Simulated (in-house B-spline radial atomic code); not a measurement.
Whole-atom quantities along the 30-electron series, configuration [Ar] 3d10 4s2. Breit and QED terms are first order and not part of the total energy; the density at the nucleus is averaged over the nuclear charge. Computed with a radial B-spline atomic code at the basis-set limit: Dirac-Hartree-Fock, average of the configuration, finite nuclei.

For ions that NIST doesn't list, the configuration is carried over from the isoelectronic series.

```tsv
ion	Z	E/Z² (Eh)	Σ<r²> (bohr²)	n(0)/Z³ (bohr⁻³)	Lamb diamagnetic shielding (ppm)	repulsion over attraction	Breit energy (eV)	vacuum polarisation (eV)	Dirac less non-relativistic energy (Eh)
Cn82+	112	-3.2121	0.35673	20.568	16651.5	0.045354	1917.32	-787.16	-6204.88
Fl84+	114	-3.2476	0.33873	23.225	17362.4	0.043946	2056.85	-900.57	-6814.81
Mc85+	115	-3.266	0.33012	24.768	17738.3	0.043243	2130.51	-964.33	-7141.76
Lv86+	116	-3.2849	0.32177	26.35	18126.9	0.042545	2206.79	-1032.48	-7483.18
Ts87+	117	-3.3043	0.31365	28.112	18531.5	0.041846	2286.02	-1106.41	-7841.21
Og88+	118	-3.3242	0.30576	30.015	18952.2	0.041149	2368.28	-1186.24	-8216.19
```

Question: With what power of Z does the column «Dirac less non-relativistic energy (Eh)» change over this range?

Answer: A fit of the logarithm of its size against log Z from Z = 112 to 118 has slope 5.38. An unscreened hydrogenic electron would give 4 at low Z; screening makes the apparent power larger near the neutral end, and relativity raises it again at high Z.

Time and hardware: 12 timed runs behind this needed 0.05 to 0.89 s of wall time each (median 0.29 s), on one thread (processor not recorded).
